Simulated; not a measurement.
Reactions of C$_{2}$H$_{6}$N$_{2}$Si, SMILES `C=NC=N[SiH3]`.

Calculated with an electronic-structure code (gas phase, PBE0-D4/def2-TZVP geometries, no zero-point term in ΔE). CCSD(T)/CBS is the MP2 limit (def2-TZVPP, def2-QZVPP) plus CCSD(T) − MP2 in def2-TZVPP, frozen cores. This one scheme is used for every species, atoms too. Double bonds are as drawn, so ΔE can hold a change between cis and trans. DFT in def2-TZVPP. Open shells (•) are unrestricted, without spin–orbit coupling. Spin–orbit coupling would lower the free atoms: a little for C, Si. Each species was taken in one conformer, which may not be the lowest.

| reaction | HF/CBS(def2) (kcal/mol) | ωB97M-V (kcal/mol) | B2PLYP (kcal/mol) | PBE0-D4 (kcal/mol) | CCSD(T)/CBS(def2) (kcal/mol) |
| --- | --- | --- | --- | --- | --- |
| `C=N/C=N/[SiH3]` + NH₃ → `N/C=N/[SiH3]` + `C=N` | -6.6 | -5.9 | -5.8 | -6.3 | -4.4 |
| `C=N/C=N/[SiH3]` → `NC1N=C1[SiH3]` | 34.9 | 26.6 | 29.2 | 24.4 | 26.6 |
| `C=N/C=N/[SiH3]` → 2 C• + 6 H• + 2 N• + Si• | 679.9 | 987.3 | 975.8 | 985.3 | 980.4 |
| `C=N/C=N/[SiH3]` + `COCS` → `COCS[SiH3]` + `C=NC=N` | -1.1 | -4.0 | -3.0 | -5.3 | -4.7 |
| `C=N/C=N/[SiH3]` + `ClCCl` → `[SiH3]C(Cl)Cl` + `C=NC=N` | 15.7 | 11.8 | 12.9 | 11.5 | 11.2 |
| `C=N/C=N/[SiH3]` + `O[Si]1(Cl)CO1` → `[SiH3]O[Si]1(Cl)CO1` + `C=NC=N` | -18.5 | -14.5 | -15.0 | -13.7 | -15.5 |
| `C=N/C=N/[SiH3]` + `[SiH3]SS` → `[SiH3]SS[SiH3]` + `C=NC=N` | -1.5 | -4.6 | -3.8 | -6.2 | -5.7 |
| `C=N/C=N/[SiH3]` → `C1=NC[SiH2]N1` | -21.4 | -29.2 | -26.3 | -32.7 | -29.0 |
| `C=N/C=N/[SiH3]` → `C=NC=N` + `[SiH2]` | 63.4 | 64.7 | 65.3 | 67.7 | 65.4 |
| `C=N/C=N/[SiH3]` + H₂S → `[SiH3]/N=C\S` + `C=N` | 6.6 | 3.5 | 2.8 | 2.4 | 2.8 |

Largest T1 diagnostic: 0.015, for `[SiH3]/N=C\S`.

Wall-clock times of runs on species here (3 to 13 atoms): PBE0-D4/def2-TZVPP single point (18 runs), 0.25 to 4.4 s each; wB97M-V/def2-TZVPP single point (18 runs), 0.7 to 15 s each; PBE0-D4/def2-TZVP relaxation (18 runs), 0.6 s to 1.9 min each; PBE0-D4/def2-TZVP vibrational analysis (12 runs), 0.9 s to 2.7 min each. They ran on 2 to 4 threads of various AMD EPYC, Arm Neoverse and Intel Xeon processors (where recorded). Some hosts were shared, and the program was a development build.
